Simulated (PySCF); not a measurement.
From one molecule to another.

First species: C4H9ClOSi.
Numbering: `[CH2:1]=[CH:2][C@@H:3]([Cl:4])[SiH2:5][O:6][CH3:7]` (hydrogens: H8, H9 on C1; H10 on C2; H11 on C3; H12, H13 on Si5; H14, H15, H16 on C7)

Cartesian coordinates in Å at the GFN2-xTB level; atoms count from 1:
```xyz
16
C4H9ClOSi angstrom
C     -2.2757    1.3441    0.0685
C     -1.9119    0.0879   -0.1213
C     -1.0632   -0.6795    0.8169
Cl    -1.8334   -2.2655    1.1600
Si     0.6551   -1.1160    0.1072
O      1.3132    0.3450   -0.1028
C      2.5692    0.6624   -0.6278
H     -2.8628    1.8813   -0.6561
H     -1.9880    1.8888    0.9525
H     -2.2125   -0.4455   -1.0130
H     -0.9924   -0.1705    1.7778
H      1.3907   -1.9326    1.0737
H      0.5065   -1.8515   -1.1495
H      2.6615    0.2976   -1.6526
H      3.3631    0.2153   -0.0260
H      2.6733    1.7475   -0.6187
```

Second species: C4H5F3OS.
Geometry (GFN2-xTB, Å), atoms numbered from 1 in this order:
```xyz
14
C4H5F3OS angstrom
F     -2.9432    1.6683    0.0644
C     -2.2560    0.5646    0.3226
F     -2.4927    0.2363    1.5993
F     -2.8114   -0.4240   -0.4058
O     -0.9814    0.7642    0.0362
C     -0.0990   -0.3325    0.2515
C      1.2564   -0.0720   -0.4005
C      2.1030   -0.2775    0.8573
S      0.6248   -0.4242    1.9334
H     -0.5929   -1.2677   -0.0244
H      1.2936    0.9533   -0.7640
H      1.4871   -0.7498   -1.2203
H      2.7337    0.5604    1.1400
H      2.6774   -1.2000    0.8682
```

Levels: B3LYP/def2-SVPD for dipole moment, HOMO energy, LUMO energy, HOMO–LUMO gap, static isotropic polarisability and electronic spatial extent ⟨r²⟩ about the centre of nuclear charge; TDDFT B3LYP/def2-SVPD for lowest singlet excitation; TDA B3LYP/def2-SVPD for lowest triplet excitation (Tamm–Dancoff); GFN2-xTB for rotational constant A and rotational constant C. Geometries: GFN2-xTB. Each structure is a single optimised conformer of the isolated species, non-relativistic unless stated; the electronic structure was computed with PySCF and density fitting.

Dipoles, sizes and rotational constants follow the conformer. The torsions of the flexible species, by atom-mapped SMILES:
- `[CH2:1]=[CH:2][C@@H:3]([Cl:4])[SiH2:5][O:6][CH3:7]`: C1–C2–C3–Cl4 130°, C2–C3–Si5–O6 63°, C3–Si5–O6–C7 -179°
- `[F:1][C:2]([F:3])([F:4])[O:5][C@H:6]1[CH2:7][CH2:8][S:9]1`: F1–C2–O5–C6 180°, C2–O5–C6–C7 167°

(1) Which has the higher HOMO–LUMO gap?

(2) Which of the two has the higher HOMO energy, and by how much?

(3) Which of the two has the higher dipole moment, and by how much?

(4) Which of the two has the higher S1 energy, and by how much?

(5) Which of the two has the higher ⟨r²⟩, and by how much?

(6) Which of the two has the higher rotational constant C, and by how much?

(7) Which has the higher static isotropic polarisability?

(8) Which of the two has the higher rotational constant A, and by how much?

## Answers

(1) The first: 6.57 eV against 6.12 eV, a difference of 0.45 eV.

(2) The second: -6.83 eV against -7.25 eV, a difference of 0.42 eV.

(3) The second: 3.54 D against 2.61 D, a difference of 0.93 D.

(4) The first: 5.93 eV against 4.74 eV, a difference of 1.19 eV.

(5) The second: 1445 bohr² against 1430 bohr², a difference of 15 bohr².

(6) The first: 0.796 GHz against 0.771 GHz, a difference of 0.025 GHz.

(7) The first: 94.7 au against 73.1 au, a difference of 21.6 au.

(8) The second: 3.029 GHz against 2.497 GHz, a difference of 0.532 GHz.

On the first: S1 lies 0.64 eV below the HOMO–LUMO gap; its leading configuration is HOMO→LUMO, weight 0.68. The vertical singlet–triplet gap S1 − T1 is 1.66 eV (TDDFT singlet less Tamm–Dancoff triplet; S1: HOMO→LUMO, weight 0.68; T1: HOMO→LUMO, weight 0.78).

On the second: S1 lies 1.38 eV below the HOMO–LUMO gap; its leading configuration is HOMO→LUMO, weight 0.98. The 8 singlets span 4.74 to 7.65 eV, and their oscillator strengths add up to 0.14.

Run times: of two timed runs behind this (TDDFT B3LYP/def2-SVPD; inputs of 14 to 16 atoms), the shorter needed 63 s of wall time and the longer 2 min, on one thread of Intel Xeon Platinum 8488C or Intel Xeon at 2.5 GHz. The hosts were shared, so the times are rough.
